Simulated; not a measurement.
Harmonic frequencies (cm⁻¹) at PBE0-D4/def2-TZVP from the program: 72, 148, 189, 230, 259, 306, 341, 376, 649, 679, 789, 792, 843, 892, 909, 937, 985, 989, 1050, 1260, 1271, 1407, 1440, 1496, 1499, 2218, 3036, 3046, 3079, 3112, 3127, 3919, 3925.

Each molecule was computed in one conformer, which needn't be the lowest.

Problem. Which molecule is it?
A. `OC(O)C[SiH3]`
B. `CC[SiH](O)O`
C. `CO[SiH2]OC`
D. `C[Si](C)(O)O`

Solution. B.

Wall times of runs on species here: PBE0-D4/def2-TZVP vibrational analysis (4 runs), 3 to 3.5 min each. They ran on 4 threads of Arm Neoverse V2 or Intel Xeon Platinum 8259CL (where recorded). Some shared hosts; development build.
